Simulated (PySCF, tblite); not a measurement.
Isomers of C5H5NOSi, one GFN2-xTB conformer each. Single-point energies are computed at PBE0/pcSseg-1 (PySCF, gas phase, no added dispersion term), electronic only.

Question: Rank them by PBE0/pcSseg-1 energy, lowest first (kJ/mol).
A. `[NH2:1][SiH2:2][C:3]#[C:4][C:5]#[C:6][CH:7]=[O:8]` with H–N1–Si2–C3 71° and -70°
B. `CC(=O)C#C[SiH2]C#N`

Answer: B (0.0), A (85.2).

As drawn, the lower has a C≡N group, which the higher lacks; the higher has an N–H bond, which the lower lacks. GFN2-xTB itself gives, in the same order: 0.0, 12.7. Both levels put the same isomer lowest.

Question: Which frontier levels, dipoles and rotational constants go with these structures?

Answer: 
```json
{"SMILES": "CC(=O)C#C[SiH2]C#N", "HOMO (eV, PBE0/pcSseg-1)": "-8.20", "LUMO (eV)": "-2.36", "dipole (D)": "0.98", "A, B, C (MHz)": "3700, 682.8, 582.6"}
{"SMILES": "N[SiH2]C#CC#CC=O", "HOMO (eV, PBE0/pcSseg-1)": "-7.73", "LUMO (eV)": "-2.71", "dipole (D)": "3.09", "A, B, C (MHz)": "9553, 420.9, 406.0"}
```

Question: What happens when harmonic zero-point energies from GFN2-xTB frequencies are added?

Answer: 
```
            SMILES  ZPE (kJ/mol)  electronic (kJ/mol)  with ZPE (kJ/mol)
CC(=O)C#C[SiH2]C#N         208.9                  0.0                0.0
  N[SiH2]C#CC#CC=O         204.9                 85.2               81.2
```

The zero-point energies span 4.0 kJ/mol. The order is unchanged.

Wall times with 13 atoms in the input, where recorded: PBE0/pcSseg-1 NMR shielding in PySCF (2 runs), 24 to 30 s each. They ran on one thread of Arm Neoverse V1 (where recorded). Some hosts were shared with other jobs.
